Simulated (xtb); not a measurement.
xtb input (GFN2-xTB):

```bash
xtb mol.xyz --gfn 2 --sp --chrg -1 --uhf 0
```
mol.xyz:
```
3

Sb    -0.15246409    -0.12031107     0.27598965
F     -0.42184238     1.47488843    -0.75930278
F      1.28580557    -0.79312570    -0.80463857
```

Output:

```
           -------------------------------------------------
          |                Calculation Setup                |
           -------------------------------------------------

           -------------------------------------------------
          |                 G F N 2 - x T B                 |
           -------------------------------------------------

        Reference                      10.1021/acs.jctc.8b01176
      * Hamiltonian:
        H0-scaling (s, p, d)           1.850000    2.230000    2.230000
        zeta-weighting                 0.500000
      * Dispersion:
        s8                             2.700000
        a1                             0.520000
        a2                             5.000000
        s9                             5.000000
      * Repulsion:
        kExp                           1.500000    1.000000
        rExp                           1.000000
      * Coulomb:
        alpha                          2.000000
        third order                    shell-resolved
        anisotropic                    true
        a3                             3.000000
        a5                             4.000000
        cn-shift                       1.200000
        cn-exp                         4.000000
        max-rad                        5.000000

          ...................................................
          :                      SETUP                      :
          :.................................................:
          :  # basis functions                  18          :
          :  # atomic orbitals                  17          :
          :  # shells                            7          :
          :  # electrons                        20          :
          :  max. iterations                   250          :
          :  Hamiltonian                  GFN2-xTB          :
          :  restarted?                      false          :
          :  GBSA solvation                  false          :
          :  PC potential                    false          :
          :  electronic temp.          300.0000000     K    :
          :  accuracy                    1.0000000          :
          :  -> integral cutoff          0.2500000E+02      :
          :  -> integral neglect         0.1000000E-07      :
          :  -> SCF convergence          0.1000000E-05 Eh   :
          :  -> wf. convergence          0.1000000E-03 e    :
          :  Broyden damping             0.4000000          :
          :  net charge                         -1          :
          :  unpaired electrons                  0          :
          ...................................................

 iter      E             dE          RMSdq      gap      omega  full diag
   1    -11.9539318 -0.119539E+02  0.175E+01    2.74       0.0  T
   2    -11.9547877 -0.855886E-03  0.113E+01    2.82       1.0  T
   3    -11.9549455 -0.157813E-03  0.749E-01    2.98       1.0  T
   4    -11.9549730 -0.274791E-04  0.214E-01    2.98       1.0  T
   5    -11.9549715  0.151633E-05  0.146E-01    2.97       1.0  T
   6    -11.9549750 -0.349782E-05  0.109E-02    2.98       5.3  T
   7    -11.9549750 -0.143403E-07  0.224E-03    2.98      25.7  T
   8    -11.9549750 -0.100934E-09  0.694E-05    2.98     831.6  T
   9    -11.9549750 -0.591527E-12  0.169E-05    2.98    3418.3  T

   *** convergence criteria satisfied after 9 iterations ***

         #    Occupation            Energy/Eh            Energy/eV
      -------------------------------------------------------------
         1        2.0000           -0.5383751             -14.6499
       ...           ...                  ...                  ...
         4        2.0000           -0.2364773              -6.4349
         5        2.0000           -0.2272954              -6.1850
         6        2.0000           -0.2262491              -6.1566
         7        2.0000           -0.2217020              -6.0328
         8        2.0000           -0.2168801              -5.9016
         9        2.0000           -0.1918467              -5.2204
        10        2.0000           -0.0453886              -1.2351 (HOMO)
        11                          0.0639922               1.7413 (LUMO)
        12                          0.0958702               2.6088
        13                          0.2669417               7.2639
        14                          0.2768938               7.5347
        15                          0.3443021               9.3689
       ...                                ...                  ...
        17                          0.8340350              22.6952
      -------------------------------------------------------------
                  HL-Gap            0.1093808 Eh            2.9764 eV
             Fermi-level            0.0093018 Eh            0.2531 eV

 SCC (total)                   0 d,  0 h,  0 min,  0.003 sec
 SCC setup                      ...        0 min,  0.000 sec (  4.006%)
 Dispersion                     ...        0 min,  0.000 sec (  1.090%)
 classical contributions        ...        0 min,  0.000 sec (  0.822%)
 integral evaluation            ...        0 min,  0.001 sec ( 17.588%)
 iterations                     ...        0 min,  0.002 sec ( 51.902%)
 molecular gradient             ...        0 min,  0.001 sec ( 18.596%)
 printout                       ...        0 min,  0.000 sec (  4.717%)

         :::::::::::::::::::::::::::::::::::::::::::::::::::::
         ::                     SUMMARY                     ::
         :::::::::::::::::::::::::::::::::::::::::::::::::::::
         :: total energy             -11.951645073585 Eh    ::
         :: gradient norm              0.100839567271 Eh/a0 ::
         :: HOMO-LUMO gap              2.976402046823 eV    ::
         ::.................................................::
         :: SCC energy               -11.954974968239 Eh    ::
         :: -> isotropic ES            0.185245856530 Eh    ::
         :: -> anisotropic ES         -0.009781368667 Eh    ::
         :: -> anisotropic XC         -0.005530852252 Eh    ::
         :: -> dispersion             -0.001256267497 Eh    ::
         :: repulsion energy           0.003329894654 Eh    ::
         :: add. restraining           0.000000000000 Eh    ::
         :: total charge              -1.000000000000 e     ::
         :::::::::::::::::::::::::::::::::::::::::::::::::::::

           -------------------------------------------------
          |                Property Printout                |
           -------------------------------------------------

    * Orbital Energies and Occupations

         #    Occupation            Energy/Eh            Energy/eV
      -------------------------------------------------------------
         1        2.0000           -0.5383751             -14.6499
         2        2.0000           -0.5158928             -14.0382
         3        2.0000           -0.3878164             -10.5530
         4        2.0000           -0.2364773              -6.4349
         5        2.0000           -0.2272954              -6.1850
         6        2.0000           -0.2262491              -6.1566
         7        2.0000           -0.2217020              -6.0328
         8        2.0000           -0.2168801              -5.9016
         9        2.0000           -0.1918467              -5.2204
        10        2.0000           -0.0453886              -1.2351 (HOMO)
        11                          0.0639922               1.7413 (LUMO)
        12                          0.0958702               2.6088
        13                          0.2669417               7.2639
        14                          0.2768938               7.5347
        15                          0.3443021               9.3689
Note: The following floating-point exceptions are signalling: IEEE_DENORMAL
normal termination of xtb
        16                          0.4542267              12.3601
        17                          0.8340350              22.6952
      -------------------------------------------------------------
                  HL-Gap            0.1093808 Eh            2.9764 eV
             Fermi-level            0.0093018 Eh            0.2531 eV

     #   Z          covCN         q      C6AA      α(0)
     1  51 Sb       1.440    -0.048   438.361    41.306
     2   9 F        0.720    -0.476    14.530     4.501
     3   9 F        0.720    -0.476    14.530     4.501

 Mol. C6AA /au·bohr⁶  :        784.473161
 Mol. C8AA /au·bohr⁸  :      60377.374191
 Mol. α(0) /au        :         50.308146

Wiberg/Mayer (AO) data.
largest (>0.10) Wiberg bond orders for each atom

 ---------------------------------------------------------------------------
     #   Z sym  total        # sym  WBO       # sym  WBO       # sym  WBO
 ---------------------------------------------------------------------------
     1  51 Sb   1.774 --     3 F    0.887     2 F    0.887
     2   9 F    0.906 --     1 Sb   0.887
     3   9 F    0.906 --     1 Sb   0.887
 ---------------------------------------------------------------------------

Topologies differ in total number of bonds
Writing topology from bond orders to xtbtopo.mol

molecular dipole:
                 x           y           z       tot (Debye)
 q only:       -0.764      -0.603       1.382
   full:       -0.556      -0.439       1.006       3.127
molecular quadrupole (traceless):
                xx          xy          yy          xz          yz          zz
 q only:        0.315       4.183      -2.165       1.833       1.237       1.850
  q+dip:        0.521       4.437      -2.134       2.526       1.761       1.613
   full:        0.047       2.463      -1.395       0.648       0.396       1.348

           -------------------------------------------------
          | TOTAL ENERGY              -11.951645073585 Eh   |
          | GRADIENT NORM               0.100839567271 Eh/α |
          | HOMO-LUMO GAP               2.976402046823 eV   |
           -------------------------------------------------

------------------------------------------------------------------------
------------------------------------------------------------------------
 total:
 SCF:
```

This state (charge -1, singlet) is run at the relaxed geometry of the species with charge 0 and multiplicity 2.
